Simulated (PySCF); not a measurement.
# A survey of 29Si NMR shifts

Theoretical values (PySCF 2.14.0 with density-fitted response routines): geometry: GFN2-xTB, PBE0/pcSseg-1 with gauge-including orbitals. Equivalent nuclei averaged, non-relativistic, isolated molecule, one computed conformer.

Shieldings were converted by a linear fit to measured shifts: 29Si (scatter 8.9 ppm rms, 25.8 ppm with the 6 outliers that the fit left out vs TMS, solution or neat liquid). Occasional misses reach two or three times the rms, and more in compound classes unlike the fitted ones.

Question: Give the 29Si shifts of `C=C1[Si@@H](O)[C@@H]([SiH3])C[S@]1=O`, `[SiH3]O[SiH2]CCl`, `CCCCNN(C)[SiH3]`.

Answer: 
| compound | environment | δ (ppm) |
| --- | --- | --- |
| [CH2:1]=[C:2]1[Si@@H:3]([OH:4])[C@@H:5]([SiH3:6])[CH2:7][S@:8]1=[O:9] | Si3: silicon bonded to 2 C, O, H, in a 5-membered ring | -18.7 |
| [CH2:1]=[C:2]1[Si@@H:3]([OH:4])[C@@H:5]([SiH3:6])[CH2:7][S@:8]1=[O:9] | Si6: silicon bonded to C, 3 H | -83.0 |
| [SiH3:1][O:2][SiH2:3][CH2:4][Cl:5] | Si3: silicon bonded to C, O, 2 H | -35.0 |
| [SiH3:1][O:2][SiH2:3][CH2:4][Cl:5] | Si1: silicon bonded to O, 3 H | -40.9 |
| CCCCNN(C)[SiH3] | silicon bonded to N, 3 H | -49.5 |

Question: Match the shifts 0.2, -11.3, -50.0, -88.8 ppm to `CCC/C=C/C#C[SiH3]`, `N#CC#Cc1cn([SiH3])cn1`, `Cl[SiH](Cl)Cl`, `C=C(C)[SiH]1CC=CC1`.

Answer: 0.2: Cl[SiH](Cl)Cl (silicon bonded to 3 Cl, H); -11.3: C=C(C)[SiH]1CC=CC1 (silicon bonded to 3 C, H, in a 5-membered ring); -50.0: N#CC#Cc1cn([SiH3])cn1 (silicon bonded to N, 3 H); -88.8: CCC/C=C/C#C[SiH3] (silicon bonded to C, 3 H).

Time and hardware: 7 timed runs behind this (PBE0/pcSseg-1 NMR shielding; inputs of 5 to 24 atoms) took 5.4 s to 2.2 min of wall time each (median 36 s), on one thread of various Arm Neoverse and Intel Xeon processors (where recorded). Some hosts were shared with other jobs, which can slow a run.
